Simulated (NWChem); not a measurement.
```
          SMILES  formula  geometry optimised at
-  -------------  -------  ---------------------
A           FBCl    BHClF          PBE0/def2-SVP
B          B(F)F     BHF2          PBE0/def2-SVP
C  [NH2][Cd][Cl]  CdNH2Cl          PBE0/def2-SVP
D          B(I)F     BHIF          PBE0/def2-SVP
```

Rank by vertical ionisation energy (ΔSCF), lowest first, as NWChem gives it at PBE0/def2-SVP; def2 core potentials past Kr. Flexible species stand in one conformer each, which need not be the lowest.

C (9.33 eV), D (10.34 eV), A (12.24 eV), B (13.94 eV)
